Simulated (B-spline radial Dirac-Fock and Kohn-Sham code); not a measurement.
# Dipole and non-dipole photoemission parameters of Og 4d5/2

System: atomic oganesson in the configuration 1s2 2s2 2p6 3s2 3p6 3d10 4s2 4p6 4d10 4f14 5s2 5p6 5d10 5f14 6s2 6p6 6d10 7s2 7p6 (predicted ground configuration); threshold 1871.0 eV (orbital energy of the model). Model: Dirac-Hartree-Slater photoionisation with a Latter tail; cross sections with all multipoles, angular parameters from the dipole term and its interference with E2. Program: a radial B-spline solver.

For linearly polarised light dσ/dΩ = σ/(4π) [1 + β P₂(cos θ) + (δ + γ cos²θ) sin θ cos φ], with θ from the polarisation vector and φ the angle between the beam and the projection of the electron momentum on the plane normal to the polarisation.

```
hν (eV)  σ (kb)       β       γ      δ
   2000     237  -0.094  -0.091  0.165
   2460     184   0.557   0.265  0.140
   2640     166   0.712   0.276  0.095
   2860     147   0.853   0.239  0.059
 2984.4     137   0.915   0.207  0.045
   4360    68.3   1.252  -0.053  0.010
   4920    53.3   1.308  -0.067  0.014
 5414.7    43.4   1.341  -0.051  0.020
   6000    34.5   1.368  -0.005  0.027
   6470       ?       ?       ?      ?
  12000    6.00   1.363   0.832  0.105
  12300    5.60   1.359   0.874  0.108
```

Q: Give the values at 6470 eV.

A: σ = 29.0 kb, β = 1.381, γ = 0.045, δ = 0.034.

Values without a named source are computed, but for edge energies of neutral atoms, which are taken from tables.
